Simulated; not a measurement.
Species: the dysprosium ion Dy25+. Configuration: [Kr] 4d5. Calculated with a radial shooting solver on a logarithmic mesh with Libxc functionals: Dirac Kohn-Sham, AM05, spin-unpolarised, spherical densities, finite nucleus; open shells are shared between the two j in proportion to 2j + 1; Fermi nuclear charge, rms radius 5.2218 fm.

Normalised radial functions P(r) = r R(r) (large component), r in bohr:

```
   r/bohr * 4d5/2 (the largest magnitude, 1.57, reaches the edge; | marks zero)
 0.001097                             *
 0.001406                             *
 0.001787                             *
  0.00229                             *
 0.002911                             *
 0.003731                             *
 0.004781                             *
 0.006078                             *
 0.007788                             *
 0.009901                             *
  0.01269                             *
  0.01626                             *
  0.02067                             |*
  0.02649                             |*
  0.03367                             | *
  0.04315                             |   *
  0.05529                             |     *
  0.07029                             |        *
  0.09007                             |            *
   0.1145                             |               *
   0.1467                             |               *
    0.188                             |           *
    0.239                             |  *
   0.3063                  *          |
   0.3894       *                     |
    0.499  *                          |
   0.6395       *                     |
   0.8129                *            |
    1.042                        *    |
    1.324                            *|
    1.697                             *
```

4d5/2: eigenvalue -851.31 eV, 1 radial node at r = 0.252 bohr, <r> = 0.524 bohr, 90 % of the charge inside 0.766 bohr.

The calculation behind this took 0.09 s of wall time on one thread (processor not recorded).
